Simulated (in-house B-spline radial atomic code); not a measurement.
The outermost shell (largest non-relativistic mean radius) with and without relativity; Dirac values are averaged over j. Computed with a B-spline radial code for spherical atoms: non-relativistic Hartree-Fock and Dirac-Hartree-Fock, averages of the configuration (point nuclei without relativity, finite nuclei with it).

For ions that NIST doesn't list, the configuration is carried over from the isoelectronic series.

```tsv
ion	configuration	outermost shell	radius non-relativistic (bohr)	radius Dirac (bohr)	radius change (%)	level non-relativistic (eV)	level Dirac (eV)	spin-orbit splitting (eV)
O3+	[He] 2s2 2p1	2s	0.9826	0.98165	-0.096964	-88.279	-88.361	-
Mg3+	[He] 2s2 2p5	2s	0.66902	0.66741	-0.24041	-149.658	-150.06	-
Mn3+	[Ar] 3d4	?	?	?	?	?	?	?
Zn3+	[Ar] 3d9	?	?	?	?	?	?	?
Se3+	[Ar] 3d10 4s2 4p1	4p	1.9121	1.9035	-0.45137	-41.930	-42.03	0.54887
Nb3+	[Kr] 4d2	4d	1.6983	1.7147	0.96946	-36.851	-36.359	0.1974
Sn3+	[Kr] 4d10 5s1	5s	2.2551	2.177	-3.4654	-37.954	-39.426	-
Gd3+	[Xe] 4f7	5p	1.579	1.5397	-2.4938	-56.864	-58.28	4.7707
Tm3+	[Xe] 4f12	?	?	?	?	?	?	?
Db3+	[Rn] 5f14 6d2	6d	2.0028	2.0719	3.4544	-33.825	-31.835	1.1928
Cn3+	[Rn] 5f14 6d7 7s2	7s	2.6764	2.1393	-20.069	-32.583	-42.647	-
```

Problem. Fill in the row of Mn3+.

Solution. outermost shell: 3d; radius non-relativistic (bohr): 1.029; radius Dirac (bohr): 1.033; radius change (%): 0.3872; level non-relativistic (eV): -51.266; level Dirac (eV): -50.968; spin-orbit splitting (eV): 0.13303.

Problem. Fill in the row of Zn3+.

Solution. outermost shell: 3d; radius non-relativistic (bohr): 0.80648; radius Dirac (bohr): 0.80966; radius change (%): 0.39523; level non-relativistic (eV): -63.245; level Dirac (eV): -62.793; spin-orbit splitting (eV): 0.43749.

Problem. Fill in the row of Tm3+.

Solution. outermost shell: 5p; radius non-relativistic (bohr): 1.4707; radius Dirac (bohr): 1.4217; radius change (%): -3.3331; level non-relativistic (eV): -61.007; level Dirac (eV): -63.227; spin-orbit splitting (eV): 6.5913.

Timing: 22 timed runs behind this took 0.03 to 1.9 s of wall time each (median 0.49 s), on one thread (processor not recorded).
